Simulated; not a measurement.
Consider the ligand exchange at the Si–C bond: `C[SiH](O)[SeH]` + H–F → `O[SiH](F)[SeH]` + CH₄.

Calculated with an electronic-structure code (gas phase, PBE0-D4/def2-TZVP geometries, no zero-point term in ΔE). CCSD(T)/CBS is the MP2 limit (def2-TZVPP, def2-QZVPP) plus CCSD(T) − MP2 in def2-TZVPP, frozen cores. This one scheme is used for every species. DFT in def2-TZVPP. For Se outer-core shells are correlated without core-valence functions, which leaves a few kJ/mol of doubt a bond. Scalar relativity is left out up to krypton. Each species was taken in one conformer, which may not be the lowest.

`C[SiH](O)[SeH]`:

Z-matrix (Å, degrees):
```
C
Si 1 1.852
H 1 1.091 2 110.6
H 1 1.093 2 110.0 3 120.2
H 1 1.092 2 110.6 3 -120.3
O 2 1.646 1 106.1 3 -177.2
Se 2 2.285 1 113.1 3 59.9
H 2 1.487 1 112.3 3 -54.8
H 6 0.959 2 116.7 1 -168.5
H 7 1.470 2 93.1 1 54.6
```

H–F:

```xyz
2

F    -0.436    0.012   -0.145
H     0.436   -0.012    0.145
```

`O[SiH](F)[SeH]`:

```xyz
7

O    -0.833    0.206    1.207
Si    0.500    0.069    0.287
F     1.476   -1.065    0.833
Se    0.042   -0.613   -1.826
H    -1.497   -0.483    1.143
H     1.187    1.367    0.380
H    -0.875    0.519   -2.024
```

CH₄:

Cartesian coordinates in Å:
```
C 0.000 0.000 0.000
H 0.195 0.387 1.000
H -0.775 0.600 -0.477
H -0.333 -1.035 0.070
H 0.913 0.048 -0.592
```

| level | ΔE (kJ/mol) |
| --- | --- |
| r2SCAN0 | -151.9 |
| SCS-MP2/def2-TZVPP | -150.9 |
| CCSD(T)/def2-TZVPP | -146.4 |
| MP2/CBS(def2) | -144.0 |

Question: What does CCSD(T)/CBS give? (An estimate is asked.)

Answer: the program gave: -145.3 kJ/mol. The listed levels differ from it by -6.6, -5.6, -1.1, 1.3 kJ/mol.

Largest T1 diagnostic among the species: 0.011.

In def2-TZVPP, CCSD(T) changes the Hartree–Fock value by +22.8 kJ/mol (the triples alone add +2.7 kJ/mol) and MP2 changes it by +24.1 kJ/mol. Leaving LDA and LC-ωPBE aside and taking each functional with its dispersion term where it has one, the values, not all of them listed here, spread over 22.0 kJ/mol, from B97M-V to revPBE-D4. LDA lies +3.8 kJ/mol from PBE without D4.

CCSD(T)/CBS has its own doubt, a few kJ/mol and more with outer-core shells, so smaller differences from it don't rank the levels.

Wall-clock times of runs on species here (2 to 10 atoms): revPBE-D4/def2-TZVPP single point (4 runs), 0.15 to 1.3 s each on 2 to 4 threads; PBE0-D4/def2-TZVPP single point (4 runs), 0.15 to 2 s each on 2 to 4 threads; B97M-V/def2-TZVPP single point (4 runs), 0.45 to 4.3 s each on 2 to 4 threads; CCSD(T)/def2-QZVPP single point (2 runs), 0.75 to 4.8 s each on 2 threads; MP2/def2-QZVPP single point (2 runs), 12 to 13 s each on 2 to 4 threads; PBE0-D4/def2-TZVP vibrational analysis (4 runs), 1.2 to 77 s each on 2 to 4 threads. The processor was Intel Xeon 6975P-C (where recorded). Some hosts were shared, and the program was a development build.
